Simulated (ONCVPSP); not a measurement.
Transferability test, ONCV potential for osmium

- Element: osmium (Os)
- Generator: ONCVPSP 4.0.1
- Type: optimised norm-conserving Vanderbilt (ONCV)
- Functional: PBE
- Relativity: fully relativistic
- Frozen core: [Kr] 4d10
- Valence charge: 30
- Reference configuration: 4f14 5s2 5p6 5d6 6s1.5 6p0.5
- Partial waves: 5s+6s: rc 1.50 bohr, ncon 4, nbas 7, qcut 9.1 1/bohr, 3 projectors, debl 1.7 Ha; 5p+6p: rc 1.55 bohr, ncon 4, nbas 8, qcut 7.6 1/bohr, 2 projectors; 5d: rc 1.65 bohr, ncon 3, nbas 7, qcut 5.3 1/bohr, 3 projectors, debl 0.5 Ha; 4f: rc 0.55 bohr, ncon 4, nbas 9, qcut 33.9 1/bohr, 3 projectors, debl 1.7 Ha
- Local potential: polynomial inside 0.55 bohr (lpopt 5, dvloc0 4 Ha)
- Core correction: polynomial model core, fcfact 0.45

Open shells are filled in proportion to 2j + 1.

In the f channel the program set the typed energies aside and used -1.893, 0.250, 1.950 Ha (j = l + 1/2; the other j can differ).

Energies are relative to the spin-unpolarised reference configuration 4f14 5s2 5p6 5d6 6s1.5 6p0.5; without spin polarisation the order of configurations can differ from experiment.

| valence configuration | charge | ΔE all-electron (eV) | error AE − PS (meV) |
| --- | --- | --- | --- |
| 4f14 5s2 5p6 5d6 6s2 6p0 | 0 | -2.459 | -0.1 |
| 4f14 5s2 5p6 5d6 6s1 6p0 | +1 | 7.127 | 0.0 |
| 4f14 5s2 5p6 5d6 6s0 6p0 | +2 | 24.046 | -1.6 |
| 4f14 5s2 5p6 5d6.5 6s1.5 6p0 | 0 | -2.408 | +0.5 |

Note: ghosts flagged at negative energy: s at -1191.4 eV, p3/2 at -377.8 eV, d5/2 at -63.6 eV, p1/2 at -293.9 eV, d3/2 at -24.6 eV; GHOST(+) flagged for d5/2 at 250.1 eV, d3/2 at 379.3 eV. A true bound ghost makes a file unfit for plane-wave use.

The ONCVPSP run behind this took 14 s (wall time) on one thread (processor not recorded).
